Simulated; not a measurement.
Results of a calculation; reference values are marked as such.
Fr59+, 28 electrons, occupied as [Ar] 3d10. Code: a radial shooting solver on a logarithmic mesh with Libxc functionals. Model: Dirac Kohn-Sham, exchange-only PBE, spin-unpolarised, spherical densities, finite nucleus; Fermi nuclear charge, rms radius 5.6951 fm.

Normalised radial functions P(r) = r R(r) (large component), r in bohr:

```
   r/bohr * 2p1/2 (the largest magnitude, 4.13, reaches the edge; | marks zero)
0.0008225 | *
 0.001046 | *
 0.001319 |  *
 0.001663 |  *
 0.002114 |   *
 0.002666 |    *
 0.003389 |      *
 0.004274 |        *
 0.005434 |          *
 0.006853 |              *
 0.008642 |                  *
  0.01099 |                        *
  0.01385 |                              *
  0.01761 |                                     *
  0.02221 |                                            *
  0.02824 |                                                   *
  0.03561 |                                                      *
  0.04491 |                                                     *
  0.05709 |                                               *
    0.072 |                                     *
  0.09153 |                        *
   0.1154 |             *
   0.1467 |     *
   0.1851 | *
   0.2334 *
   0.2967 *
   0.3741 *
   0.4756 *
   0.5998 *
   0.7625 *
   0.9616 *
```

2p1/2: eigenvalue -21345 eV, 0 radial nodes, <r> = 0.0500 bohr, 90 % of the charge inside 0.0840 bohr.

Timing: the calculation behind this needed 0.09 s of wall time on one thread (processor not recorded).
